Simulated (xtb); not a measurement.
C2F2N, doublet, at a GFN2-xTB geometry, atoms displaced at random by about 0.02 Å a coordinate. Base run: GFN2-xTB in xtb.

The xtb input:
```
$ xtb mol.xyz --gfn 2 --uhf 1 --opt --json

# file mol.xyz
5

C     -0.01811155    -0.08816466    -0.31692791
C      0.04135599     0.24631406     1.00664894
F      1.10477153    -0.26409079    -1.04544662
F     -1.09017343    -0.23251299    -1.07015845
N     -0.01297871     0.43544286     2.13948811
```

Variants of this job, named by their change:

```csv
change,ΔE vs base (kcal/mol),optimiser steps
base,0.000,10
engine = lbfgs,0.000,-
opt level = tight,0.000,11
alpb = methanol,-2.02,10
opt level = loose,0.020,7
opt level = extreme,-0.001,13
opt level = lax,0.010,8
engine = inertial,0.006,-
opt level = sloppy,0.092,5
alpb = dmso,-3.33,10
```
